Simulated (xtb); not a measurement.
Calculation: GFN2-xTB (xtb).

```
xtb start.xyz --ohess tight --gfn 2 --chrg 0 --uhf 0 --iterations 400

# start.xyz
6

C      1.493931    -0.043856     0.073482
C      0.306462     0.046855    -0.061103
N     -1.138606     0.157992    -0.226222
H      2.549836    -0.120902     0.186687
H     -1.596398     0.698925     0.505051
H     -1.615224    -0.739014    -0.298022
```

Output:

```
[...]
          :  -> SCF convergence          0.1000000E-05 Eh   :
          :  -> wf. convergence          0.1000000E-03 e    :
          :  Broyden damping             0.4000000          :
          :  net charge                          0          :
          :  unpaired electrons                  0          :
          ...................................................

 iter      E             dE          RMSdq      gap      omega  full diag
   1     -8.8390983 -0.883910E+01  0.327E-06    6.11       0.0  T
   2     -8.8390983 -0.532907E-14  0.190E-06    6.11   21430.6  T
   3     -8.8390983  0.355271E-14  0.183E-06    6.11   22296.5  T

   *** convergence criteria satisfied after 3 iterations ***

         #    Occupation            Energy/Eh            Energy/eV
      -------------------------------------------------------------
         1        2.0000           -0.6252622             -17.0142
         2        2.0000           -0.5900371             -16.0557
         3        2.0000           -0.5394371             -14.6788
         4        2.0000           -0.5330456             -14.5049
         5        2.0000           -0.4763530             -12.9622
         6        2.0000           -0.4519818             -12.2991
         7        2.0000           -0.3944894             -10.7346
         8        2.0000           -0.3572666              -9.7217 (HOMO)
         9                         -0.1328323              -3.6146 (LUMO)
        10                         -0.1123013              -3.0559
        11                          0.0297024               0.8082
        12                          0.1435171               3.9053
        13                          0.2383720               6.4864
       ...                                ...                  ...
        15                          1.4743085              40.1180
      -------------------------------------------------------------
                  HL-Gap            0.2244343 Eh            6.1072 eV
             Fermi-level           -0.2450494 Eh           -6.6681 eV


         :::::::::::::::::::::::::::::::::::::::::::::::::::::
         ::                     SUMMARY                     ::
         :::::::::::::::::::::::::::::::::::::::::::::::::::::
         :: total energy              -8.641670399257 Eh    ::
         :: gradient norm              0.000087163329 Eh/a0 ::
         :: HOMO-LUMO gap              6.107167454473 eV    ::
         ::.................................................::
         :: SCC energy                -8.839098409677 Eh    ::
         :: -> isotropic ES            0.009619912827 Eh    ::
         :: -> anisotropic ES          0.003550097543 Eh    ::
         :: -> anisotropic XC          0.010340681485 Eh    ::
         :: -> dispersion             -0.001802667935 Eh    ::
         :: repulsion energy           0.197428010420 Eh    ::
         :: add. restraining           0.000000000000 Eh    ::
         :: total charge               0.000000000000 e     ::
         :::::::::::::::::::::::::::::::::::::::::::::::::::::

           -------------------------------------------------
          |                Numerical Hessian                |
           -------------------------------------------------
step length          :   0.00500
SCC accuracy         :   0.30000
Hessian scale factor :   1.00000
frozen atoms in %    :   0.00000    0
RMS gradient         :   0.00009
estimated CPU  time      0.00 min
estimated wall time      0.00 min

writing file <hessian>.

 projected vibrational frequencies (cm⁻¹)
eigval :       -0.00    -0.00    -0.00     0.00     0.00     0.00
eigval :      264.53   293.30   564.57   641.51   712.68  1097.67
eigval :     1102.11  1489.39  2325.13  3392.86  3423.68  3425.58
           -------------------------------------------------
          |                Property Printout                |
           -------------------------------------------------

    * Orbital Energies and Occupations

         #    Occupation            Energy/Eh            Energy/eV
      -------------------------------------------------------------
         1        2.0000           -0.6252622             -17.0142
         2        2.0000           -0.5900371             -16.0557
         3        2.0000           -0.5394371             -14.6788
         4        2.0000           -0.5330456             -14.5049
         5        2.0000           -0.4763530             -12.9622
         6        2.0000           -0.4519818             -12.2991
         7        2.0000           -0.3944894             -10.7346
         8        2.0000           -0.3572666              -9.7217 (HOMO)
         9                         -0.1328323              -3.6146 (LUMO)
        10                         -0.1123013              -3.0559
        11                          0.0297024               0.8082
        12                          0.1435171               3.9053
        13                          0.2383720               6.4864
        14                          0.3797121              10.3325
        15                          1.4743085              40.1180
      -------------------------------------------------------------
                  HL-Gap            0.2244343 Eh            6.1072 eV
             Fermi-level           -0.2450494 Eh           -6.6681 eV

     #   Z          covCN         q      C6AA      α(0)
     1   6 C        1.909    -0.156    35.561     9.631
     2   6 C        1.891     0.025    30.467     8.915
     3   7 N        2.631    -0.247    26.432     7.636
     4   1 H        0.928     0.066     2.125     2.279
     5   1 H        0.860     0.156     1.363     1.829
     6   1 H        0.860     0.156     1.363     1.829

 Mol. C6AA /au·bohr⁶  :        415.882037
 Mol. C8AA /au·bohr⁸  :       9796.934444
 Mol. α(0) /au        :         32.118003

Wiberg/Mayer (AO) data.
largest (>0.10) Wiberg bond orders for each atom

 ---------------------------------------------------------------------------
     #   Z sym  total        # sym  WBO       # sym  WBO       # sym  WBO
 ---------------------------------------------------------------------------
     1   6 C    3.960 --     2 C    2.791     4 H    0.975     3 N    0.136
     2   6 C    3.966 --     1 C    2.791     3 N    1.165
     3   7 N    3.203 --     2 C    1.165     5 H    0.944     6 H    0.944
                             1 C    0.136
     4   1 H    0.996 --     1 C    0.975
     5   1 H    0.976 --     3 N    0.944
     6   1 H    0.976 --     3 N    0.944
 ---------------------------------------------------------------------------

Topologies differ in total number of bonds
Writing topology from bond orders to xtbtopo.mol

molecular dipole:
                 x           y           z       tot (Debye)
 q only:       -0.506      -0.069       0.136
   full:       -0.577      -0.197       0.366       1.809
molecular quadrupole (traceless):
                xx          xy          yy          xz          yz          zz
 q only:        1.557       0.213      -0.462      -0.465       0.536      -1.095
  q+dip:        5.074       0.450      -1.919      -1.006       1.059      -3.155
   full:        3.211       0.644      -0.889      -1.281       1.227      -2.322

           -------------------------------------------------
          |                Geometry Summary                 |
           -------------------------------------------------

      molecular mass/u    :       41.0519973
   center of mass at/Å    :        0.1094869       0.0393262      -0.0429568
  moments of inertia/u·Å² :        0.1671953E+01   0.5336432E+02   0.5453906E+02
rotational constants/cm⁻¹ :        0.1008260E+02   0.3158970E+00   0.3090928E+00

 * 5 selected distances

     #   Z          #   Z                                           value/Å
     1   6 C        2   6 C                                       1.1985979
     2   6 C        3   7 N                                       1.3451947 (max)
     1   6 C        4   1 H                                       1.0461867
     3   7 N        5   1 H                                       1.0119982 (min)
     3   7 N        6   1 H                                       1.0120000

 * 4 distinct bonds (by element types)

   Z      Z             #   av. dist./Å        max./Å        min./Å
   1 H    6 C           1     1.0461867     1.0461867     1.0461867
   6 C    6 C           1     1.1985979     1.1985979     1.1985979
   1 H    7 N           2     1.0119991     1.0120000     1.0119982
   6 C    7 N           1     1.3451947     1.3451947     1.3451947

           -------------------------------------------------
          |               Frequency Printout                |
           -------------------------------------------------
 projected vibrational frequencies (cm⁻¹)
eigval :       -0.00    -0.00    -0.00     0.00     0.00     0.00
eigval :      264.53   293.30   564.57   641.51   712.68  1097.67
eigval :     1102.11  1489.39  2325.13  3392.86  3423.68  3425.58
 reduced masses (amu)
   1: 11.54   2: 10.45   3:  9.96   4: 11.80   5: 11.43   6:  2.50   7: 10.86   8: 10.69
   9:  2.43  10:  2.17  11:  4.72  12:  3.59  13: 11.36  14:  2.42  15: 11.12  16:  1.45
  17:  2.52  18:  2.13
 IR intensities (km·mol⁻¹)
   1:  0.95   2:  2.10   3:  3.54   4:  0.31   5:  1.41   6: 32.85   7:  9.29   8:  0.17
   9: 71.41  10: 21.11  11:245.20  12:  7.98  13: 48.98  14: 39.13  15:163.32  16:  1.80
  17: 12.80  18:  0.00
 Raman intensities (Ä⁴*amu⁻¹)
   1:  0.00   2:  0.00   3:  0.00   4:  0.00   5:  0.00   6:  0.00   7:  0.00   8:  0.00
   9:  0.00  10:  0.00  11:  0.00  12:  0.00  13:  0.00  14:  0.00  15:  0.00  16:  0.00
  17:  0.00  18:  0.00
Molecule has the following symmetry elements: (sigma)
It seems to be the Cs point group
 output can be read by thermo (or use thermo option).
 writing <g98.out> molden fake output.
 recommended (thermochemical) frequency scaling factor: 1.0
           -------------------------------------------------
          |             Thermodynamic Functions             |
           -------------------------------------------------

cs  symmetry found (for desy threshold:  0.10E+00) used in thermo

          ...................................................
          :                      SETUP                      :
          :.................................................:
          :  # frequencies                          12      :
          :  # imaginary freq.                       0      :
          :  linear?                             false      :
          :  only rotor calc.                    false      :
          :  symmetry                               cs      :
          :  rotational number                       1      :
          :  scaling factor                  1.0000000      :
          :  rotor cutoff                   50.0000000 cm⁻¹ :
          :  imag. cutoff                  -20.0000000 cm⁻¹ :
          :.................................................:

    mode    ω/cm⁻¹     T·S(HO)/kcal·mol⁻¹    T·S(FR)/kcal·mol⁻¹   T·S(vib)
   ------------------------------------------------------------------------
       1    264.53    -0.48648 ( 99.87%)    -0.56251 (  0.13%)    -0.48657
       2    293.30    -0.43376 ( 99.92%)    -0.53198 (  0.08%)    -0.43385
   ------------------------------------------------------------------------

   temp. (K)  partition function   enthalpy   heat capacity  entropy
                                   cal/mol     cal/K/mol   cal/K/mol   J/K/mol
 298.15  VIB   2.14                  864.036      6.922      4.414
         ROT  0.533E+04              888.752      2.981     20.033
         INT  0.114E+05             1752.788      9.903     24.448
         TR   0.254E+27             1481.254      4.968     37.047
         TOT                        3234.0419    14.8715    61.4951   257.2954

       T/K    H(0)-H(T)+PV         H(T)/Eh          T*S/Eh         G(T)/Eh
   ------------------------------------------------------------------------
    298.15    0.515377E-02    0.478307E-01    0.292183E-01    0.186124E-01
   ------------------------------------------------------------------------

         :::::::::::::::::::::::::::::::::::::::::::::::::::::
         ::                  THERMODYNAMIC                  ::
         :::::::::::::::::::::::::::::::::::::::::::::::::::::
         :: total free energy          -8.623058000021 Eh   ::
         ::.................................................::
         :: total energy               -8.641670399258 Eh   ::
         :: zero point energy           0.042676923127 Eh   ::
         :: G(RRHO) w/o ZPVE           -0.024064523890 Eh   ::
         :: G(RRHO) contrib.            0.018612399237 Eh   ::
         :::::::::::::::::::::::::::::::::::::::::::::::::::::

optimized geometry written to: xtbopt.xyz

           -------------------------------------------------
          | TOTAL ENERGY               -8.641670399258 Eh   |
          | TOTAL ENTHALPY             -8.593839702349 Eh   |
          | TOTAL FREE ENERGY          -8.623058000021 Eh   |
          | GRADIENT NORM               0.000087161748 Eh/α |
          | HOMO-LUMO GAP               6.107167431921 eV   |
           -------------------------------------------------

------------------------------------------------------------------------
```

Cost: very roughly 0.15 core-seconds.
